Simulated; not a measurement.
Reaction (ligand exchange at the Si–C bond): `CB(F)C[SiH3]` + `[OH][Ga]([Br])[Br]` → `[SiH3][O][Ga]([Br])[Br]` + `CB(C)F`

Program: an electronic-structure code. Geometries: PBE0-D4/def2-TZVP. ΔE: electronic, gas phase. CCSD(T)/CBS adds triple-zeta CCSD(T) − MP2 to the extrapolated MP2 energy (def2 sets, frozen cores). Functionals use def2-TZVPP. B3LYP here is the variant with VWN-RPA as its local correlation; programs differ in this. HSE06 is defined as in plane-wave codes. For Br, Ga outer-core shells are correlated without core-valence functions, which leaves a few kJ/mol of doubt a bond. Scalar relativity is left out up to krypton. Each species was taken in one conformer, which may not be the lowest.

| level | ΔE (kJ/mol) |
| --- | --- |
| CAM-B3LYP-D4 | -96.1 |
| PBE-QIDH | -87.7 |
| PBE0 | -80.4 |
| B3LYP | -93.0 |
| HSE06 | -80.2 |
| CAM-B3LYP | -96.0 |
| LC-ωPBE | -84.5 |
| CCSD/def2-TZVPP | -94.1 |

Task: What does CCSD(T)/CBS give? (Estimate.)

Result: The calculation gave: -90.1 kJ/mol. The listed levels differ from it by -6.0, 2.4, 9.7, -2.9, 9.9, -5.9, 5.6, -4.0 kJ/mol.

Largest T1 diagnostic among the species: 0.012.

In def2-TZVPP, CCSD(T) changes the Hartree–Fock value by +23.8 kJ/mol (the triples alone add +3.4 kJ/mol) and MP2 changes it by +23.3 kJ/mol. From r2SCAN to r2SCAN0 (25 % exact exchange), in def2-TZVPP and without D4, ΔE moves by −3.1 kJ/mol. Leaving LDA and LC-ωPBE aside and taking each functional with its dispersion term where it has one, the values, not all of them listed here, spread over 31.3 kJ/mol, from BHLYP-D4 to revPBE-D4.

CCSD(T)/CBS has its own doubt, a few kJ/mol and more with outer-core shells, so smaller differences from it don't rank the levels.

Wall-clock times of runs on species here (5 to 13 atoms): revPBE-D4/def2-TZVPP single point (4 runs), 1.1 to 5 s each on 2 to 4 threads; PBE0-D4/def2-TZVP vibrational analysis (4 runs), 57 s to 1.9 min each on 2 to 4 threads, plus one NVIDIA H100 GPU for one of the runs. They ran on Arm Neoverse V2 or Intel Xeon 6975P-C (where recorded). Some hosts and some GPUs were shared, and the program was a development build.
